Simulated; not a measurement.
input.yaml

```yaml
crystal:
  periodic: [false, false, false]
  atoms:
    - { symbol: Al, position_ang: [-0.2008, 0.3219, 0.4506] }
    - { symbol: H, position_ang: [1.4638, -0.5919, 1.0807] }
    - { symbol: "N", position_ang: [0.0786, 2.0401, 0.1325] }
    - { symbol: "N", position_ang: [-1.6538, -0.4388, 1.1151] }
    - { symbol: H, position_ang: [1.139, -0.7328, 0.1541] }
    - { symbol: C, position_ang: [0.7445, -0.9902, -1.1675] }
    - { symbol: H, position_ang: [0.8713, 2.3801, -0.3941] }
    - { symbol: H, position_ang: [-0.3995, 2.828, 0.547] }
    - { symbol: H, position_ang: [-2.449, 0.0337, 1.5205] }
    - { symbol: H, position_ang: [-1.7631, -1.4333, 1.251] }
    - { symbol: H, position_ang: [0.6345, -2.0751, -1.181] }
    - { symbol: H, position_ang: [-0.1042, -0.6054, -1.7713] }
    - { symbol: H, position_ang: [1.6387, -0.7364, -1.7377] }
basis:
  gaussian: { orbitals: def2-SVP }
hamiltonian:
  xc: b3lyp
  dispersion: d4
relax:
  f_tol: 0.15
  max_steps: 25
  restrain:
    - { distance: [0, 5], at: 1.97, k: 30.0 }
    - { distance: [4, 1], at: 0.62, k: 30.0 }
    - { distance: [0, 1], at: 2.82, k: 30.0 }
    - { distance: [4, 5], at: 2.37, k: 30.0 }
```

Run as:

```bash
$ dft run input.yaml --threads 2 --pin off --max-ram 3072MiB --backend cpu --events-out ev --progress --plain --runs-dir out
```

Hardware: 2 threads of Arm Neoverse V1 (shared host).

Roughly how long does this run take, and how much memory?

26 s, with a peak of 0.22 GiB, for 10 ionic steps.
